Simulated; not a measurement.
Task: Coherent X-ray form factor from a spherical all-electron density. All-electron calculation, scalar-relativistic Kohn-Sham, PBEsol, spin-polarised, spherical densities, finite nucleus; Fermi nuclear charge, rms radius of each element as measured or else 0.836 A^(1/3) + 0.57 fm. Program: a radial shooting solver on a logarithmic mesh with Libxc functionals.

sin(theta)/lambda (1/angstrom),f0 (electrons)
0.05,106.533
0.1,102.726
0.15,97.759
0.2,92.526
0.25,87.436
0.3,82.614
0.4,73.851
0.5,66.277
0.6,59.849
0.8,49.865
1,42.671
1.25,36.143
1.5,31.150
2,23.310

The species is in the configuration that NIST lists as its ground one. Which atom or ion scatters so?

Result: Neutral hassium, [Rn] 5f14 6d6 7s2. Extrapolating in s^2 from the first two rows gives f0(0) = 107.8, near the electron count 108; among species with that count, the fall with angle is slower the higher Z, and the table is that of Z = 108; from so few rows the species is fixed only to a neighbour or two.

Cost: the run behind this took 0.36 s of wall time on one thread (processor not recorded).
